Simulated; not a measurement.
The numbers below are computed, except where a source is named.
All-electron atom: neutral livermorium in [Rn] 5f12 6d10 7s2 7p6 (a chosen configuration; the ground configuration is not known). Code: a radial shooting solver on a logarithmic mesh with Libxc functionals. Model: Dirac Kohn-Sham, PBE, spin-unpolarised, spherical densities, point nucleus; open shells fill j = l - 1/2 first.

Spin-orbit splittings of the eigenvalues, e(l+1/2) - e(l-1/2), with zeta = 2 splitting/(2l+1) and mean radii in bohr:

| shell | occ. | splitting (eV) | zeta (eV) | <r> j=l-1/2 | <r> j=l+1/2 |
|---|---|---|---|---|---|
| 2p | 6 | 13450 | 8966 | 0.02852 | 0.04282 |
| 3p | 6 | 3278 | 2185 | 0.09170 | 0.1172 |
| 3d | 10 | 525.8 | 210.3 | 0.09967 | 0.1064 |
| 4p | 6 | 946.0 | 630.6 | 0.2092 | 0.2552 |
| 4d | 10 | 144.4 | 57.77 | 0.2462 | 0.2579 |
| 4f | 14 | ? | ? | 0.2368 | 0.2422 |
| 5p | 6 | 279.6 | 186.4 | 0.4256 | 0.5127 |
| 5d | 10 | 38.34 | 15.34 | 0.5364 | 0.5607 |
| 5f | 12 | 8.873 | 2.535 | 0.6231 | 0.6368 |
| 6p | 6 | 67.77 | 45.18 | 0.8719 | 1.076 |
| 6d | 10 | 6.536 | 2.614 | 1.284 | 1.362 |
| 7p | 6 | 8.441 | 5.627 | 2.147 | 3.001 |

Estimate the 4f splitting.

Answer. 43.02 eV (zeta = 12.29 eV).

Time and hardware: the run behind this needed 0.31 s of wall time on one thread (processor not recorded).
